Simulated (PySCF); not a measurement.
Constitutional and geometric isomers with formula C3H6S. Isolated molecules, 0 K electronic values unless said otherwise. One relaxed conformer stands for each flexible species; it need not be the lowest. Strings in code marks are SMILES.

The numbers are results of PBE0-D3(BJ)/def2-TZVP (PySCF), not measurements. All candidates: neutral, multiplicity 1. Excitations are Tamm–Dancoff values on a coarser integration grid. The basis has no diffuse functions, so Rydberg states are missing or too high.

```yaml
HOMO–LUMO gap: 6.74 eV
T1 excitation (TDA): 4.29 eV
brightest of the four lowest singlets (TDA): 7.07 eV
```

**Question.** Identify which member has these values.
(A) `C/C=C\S` (C–C–S–H torsion 0°)
(B) `C=CCS` (C–C–C–S torsion -119°, C–C–S–H torsion 57°)
(C) `C=C(C)S` (C–C–S–H torsion 0°)
(D) `CCC=S` (C–C–C–S torsion 120°)

**Answer.** B, `C=CCS` (C–C–C–S torsion -119°, C–C–S–H torsion 57°). The others give `C=C(C)S` (C–C–S–H torsion 0°): 6.63 eV, 3.92 eV, 6.18 eV; `CCC=S` (C–C–C–S torsion 120°): 4.33 eV, 1.94 eV, 6.78 eV; `C/C=C\S` (C–C–S–H torsion 0°): 6.53 eV, 3.81 eV, 6.30 eV…
